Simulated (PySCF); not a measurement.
BeFH3Si. Atoms are numbered in the order given.

```xyz
6

Be     0.0000     0.0000    -0.8767
F      0.0000     0.0000    -2.2467
Si     0.0000     0.0000     1.2997
H      1.2015     0.6937     1.8437
H      0.0000    -1.3874     1.8437
H     -1.2015     0.6937     1.8437
```

Geometry optimised at PBE0-D3(BJ)/def2-TZVP.

All values below come from PBE/def2-TZVPD in PySCF.

Atomic charges (e):

```csv
atom,meta-Löwdin,IAO
Be1,___,1.37
F2,___,-0.88
Si3,___,-0.25
H4,___,-0.08
H5,___,-0.08
H6,___,-0.08
```

Problem. Some entries are withheld; supply them. (The exact figures need the calculation; the answer reports its results.)

Solution. 
- Be1, meta-Löwdin: 1.21
- F2, meta-Löwdin: -0.80
- Si3, meta-Löwdin: -0.26
- H4, meta-Löwdin: -0.05
- H5, meta-Löwdin: -0.05
- H6, meta-Löwdin: -0.05
